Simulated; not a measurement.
`C[SiH](F)[SiH2]S` + `[CH3][GaH][CH2]F` → `[CH3][GaH][SiH2]S` + `C[SiH](F)CF`  (redistribution)

Program: an electronic-structure code. Geometries: PBE0-D4/def2-TZVP. ΔE: electronic, gas phase. CBS: MP2 limit from def2 TZ/QZ plus the TZ coupled-cluster correction, frozen cores. DFT in def2-TZVPP. For Ga outer-core shells are correlated without core-valence functions, which leaves a few kJ/mol of doubt a bond. Scalar relativity is left out up to krypton. Each species was taken in one conformer, which may not be the lowest. Close contacts that the SMILES don't draw, and that count in the energies: S···Ga 2.84 Å in `[CH3][GaH][SiH2]S`.

`C[SiH](F)[SiH2]S`:

Z-matrix (Å, degrees):
```
C
Si 1 1.857
H 1 1.093 2 110.7
H 1 1.094 2 109.9 3 -119.6
H 1 1.092 2 111.2 3 120.9
F 2 1.608 1 109.1 3 -58.3
Si 2 2.348 1 111.8 3 -178.4
H 2 1.489 1 110.8 3 59.2
S 7 2.145 2 106.1 1 48.2
H 7 1.488 2 112.0 1 169.8
H 7 1.490 2 109.3 1 -70.9
H 9 1.344 7 95.7 2 -177.2
```

`[CH3][GaH][CH2]F`:

```xyz
10

C    -0.550    1.398   -0.862
Ga   -0.130    0.290    0.701
C     0.616   -1.544    0.467
F     0.774   -1.872   -0.880
H    -1.607    1.679   -0.853
H     0.026    2.326   -0.833
H    -0.331    0.875   -1.793
H    -0.358    0.790    2.178
H    -0.035   -2.300    0.923
H     1.595   -1.642    0.953
```

`[CH3][GaH][SiH2]S`:

```xyz
11

C    -0.205    1.959   -0.610
Ga    0.341    0.079   -0.808
Si   -0.783   -1.598    0.422
S     0.875   -0.997    1.770
H     0.663    2.598   -0.443
H    -0.907    2.088    0.214
H    -0.696    2.290   -1.530
H     1.628   -0.391   -1.578
H    -0.736   -3.073    0.234
H    -1.989   -1.254    1.222
H     1.809   -1.701    1.108
```

`C[SiH](F)CF`:

```xyz
11

C    -1.091    0.569   -0.987
Si   -0.442   -0.288    0.519
F    -0.931   -1.818    0.536
C     1.446   -0.342    0.520
F     1.926    0.967    0.465
H    -0.783    0.051   -1.898
H    -2.182    0.623   -0.972
H    -0.700    1.590   -1.026
H    -0.927    0.351    1.768
H     1.847   -0.817    1.421
H     1.838   -0.886   -0.346
```

(1) Is it downhill or uphill in electronic energy at CCSD(T)/CBS, and by how much? (Estimate.)

(2) What do these levels give: PBE-D4, r2SCAN-D4, PBE0-D4, B2PLYP, r2SCAN, HF/def2-TZVPP, MP2/def2-TZVPP, CCSD/def2-TZVPP, CCSD(T)/def2-TZVPP, SCS-MP2/def2-QZVPP, HF/CBS(def2), MP2/CBS(def2)? (An estimate is asked.)

Largest T1 diagnostic among the species: 0.013.

## Answers

(1) The program gave: Downhill: ΔE = -32.9 kJ/mol.

(2) The calculation gave: PBE-D4 -35.9, r2SCAN-D4 -38.6, PBE0-D4 -34.5, B2PLYP -32.0, r2SCAN -38.5, HF/def2-TZVPP -20.9, MP2/def2-TZVPP -36.1, CCSD/def2-TZVPP -31.6, CCSD(T)/def2-TZVPP -34.6, SCS-MP2/def2-QZVPP -30.7, HF/CBS(def2) -19.3, MP2/CBS(def2) -34.3 kJ/mol.

In def2-TZVPP, CCSD(T) changes the Hartree–Fock value by −13.8 kJ/mol (the triples alone add −3.1 kJ/mol) and MP2 changes it by −15.2 kJ/mol.

Wall-clock times of runs on species here (10 to 12 atoms): PBE-D4/def2-TZVPP single point (4 runs), 1.9 to 3.2 s each; PBE0-D4/def2-TZVPP single point (4 runs), 2 to 4.3 s each; r2SCAN-D4/def2-TZVPP single point (4 runs), 3.2 to 5.5 s each; MP2/def2-QZVPP single point (4 runs), 11 to 28 s each; PBE0-D4/def2-TZVP relaxation (4 runs), 22 to 65 s each; CCSD(T)/def2-TZVPP single point (4 runs), 30 s to 2.5 min each. They ran on 4 threads of various Arm Neoverse and Intel Xeon processors. The hosts were shared, so the times are rough. The program was a development build.
